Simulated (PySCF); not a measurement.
**Structure revision by computed shifts**

A compound C₇H₉N gives the data below (simulated from a calculation) and was assigned the structure `C=C[C@H](C)/C=C/C#N`.

13C{1H} NMR (computed): δ 155.7 (C), 148.2 (CH2), 131.7 (CH), 131.2 (CH), 107.9 (CH), 34.0 (CH2), 31.7 (CH2).

1H NMR (300 MHz, computed): δ 7.67 (d, 1H), 6.92 (d, 1H), 6.05 (m, 1H), 5.98 (m, 1H), 5.10 (t, 1H), 3.10 (m, 2H), 3.07 (m, 2H).

One computed conformer, in vacuum, no relativistic terms, one averaged value for each set of equivalent atoms. σ from GIAO-PBE0/pcSseg-1; geometry: GFN2-xTB; PySCF 2.14.

Chemical shifts δ = σref − σ; 1H (31.72 ppm) and 13C (186.93 ppm) against TMS, all at this level.

Question: Compare with the shifts computed for the proposed structure, pairing carbons in order of shift.

Answer: Atom-mapped SMILES (the numbers label the heavy atoms): `[CH2:1]=[CH:2][C@H:3]([CH3:4])/[CH:5]=[CH:6]/[C:7]#[N:8]` (H(Xn): hydrogen on atom n).

| atom | computed for proposal | given list | difference |
| --- | --- | --- | --- |
| C5 | 168.6 | 155.7 | +12.9 |
| C2 | 148.7 | 148.2 | +0.5 |
| C7 | 122.5 | 131.7 | -9.2 |
| C1 | 122.2 | 131.2 | -9.0 |
| C6 | 103.9 | 107.9 | -4.0 |
| C3 | 52.3 | 34.0 | +18.3 |
| C4 | 23.6 | 31.7 | -8.1 |

The rms difference is 10.3 ppm and the largest +18.3 ppm at C3 (allylic sp3 CH). The carbon types in order of shift don't match either: CH, CH, C, CH2, CH, CH, CH3 for the proposal against C, CH2, CH, CH, CH, CH2, CH2 in the data. The proposal doesn't fit.

Question: Which isomer fits?

Answer: SMILES C=NC1=CCC=CC1.

- Carbon types of the structure: 1 × C, 3 × CH, 3 × CH2, which accounts for all hydrogens.
- δC 155.7: fully substituted alkene carbon; an sp2 carbon of a C=C bond.
- δC 148.2: C=N carbon.
- δC 131.7, 131.2, 107.9: alkene CH; the olefinic region.
- δH 3.10, 3.07: hydrogen on an allylic sp3 CH2; allylic position.

Other isomers checked: C=C(C)n1cccc1 (rms 28.0 ppm); C=CC(C=C)=CN=C (rms 53.1 ppm).

The data come from this structure; uniqueness wasn't tested.

Shifts are as computed. Against solution values, carbons near 30 ppm lie about +3 ppm off and those near 130 ppm about +5 ppm (rms about the fit 2.1 ppm; single classes can miss by 10 ppm). Of 1328 compounds with measured shifts, 309 miss one by over three times the rms of a fit or turn the order of signals round; such compounds aren't used in these exercises. Signals without a measured value on file couldn't be tested in this way; 1H shifts scatter by 0.2 ppm about their fit, and single ones miss by 0.5 ppm. No couplings were computed; multiplicities are counted from neighbouring protons, with m where these are inequivalent, close in shift, in a saturated or five-membered ring or joined by F or P, and br s for small geminal =CH2 splittings.

Run times: 4 timed runs behind this (PBE0/pcSseg-1 NMR shielding; inputs of 17 atoms) took 14 to 31 s of wall time each, on one thread of various AMD EPYC and Arm Neoverse processors (where recorded). Some hosts were shared with other jobs.
